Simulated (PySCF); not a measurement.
Someone meant to run PySCF with HF/6-31G on C$_{4}$H$_{10}$BO$_{2}$, charge +1, singlet, at a GFN2-xTB geometry (a state made from the parent by changing its charge).

The PySCF input:
```python
from pyscf import gto, scf

mol = gto.Mole()
mol.atom = '''
    C     3.08816352    0.52188697    0.40941186
    C     2.49696356   -0.74970514   -0.16352608
    O     1.08456155   -0.63337810   -0.34427484
    B    -0.01691134   -0.08560549   -0.34755092
    O    -1.12552942    0.42599798   -0.49767055
    C    -2.51771601    0.64465589   -0.26296482
    C    -3.02515910   -0.20295747    0.88541441
    H     2.91638472    1.36473831   -0.25548397
    H     2.66344998    0.74489984    1.38502704
    H     4.16006899    0.38716791    0.52409368
    H     2.65161723   -1.60183455    0.50511035
    H     2.91492336   -0.97873443   -1.14839874
    H    -2.62968405    1.71286070   -0.05435373
    H    -3.02913989    0.40056828   -1.19890596
    H    -2.89600898   -1.26159596    0.67423300
    H    -2.50799471    0.04201753    1.80978964
    H    -4.08482880   -0.00630072    1.02219428
'''
mol.basis = '6-31g'
mol.charge = 1
mol.verbose = 3
mol.spin = 2
mol.build()

mf = scf.UHF(mol)
mf.kernel()
```

It wrote (shortened):

```
converged SCF energy = -331.081475160067  <S^2> = 2.0543557  2S+1 = 3.0360209
```

Task: What went wrong, and how is it mended?

Result: The spin was typed as 2, another state of the same parity. The run ends without an error, but with the wrong result: -331.08148 Eh against -331.40636 Eh for the correct input (203.9 kcal/mol). Signs: electrons (alpha, beta) 28, 26 in place of 27, 27; <S^2> 2.05 in place of 0.00. Mend: spin=0.
```diff
 mol.charge = 1
-mol.spin = 2
 mol.build()
-mf = scf.UHF(mol)
+mf = scf.RHF(mol)
 mf.kernel()
```
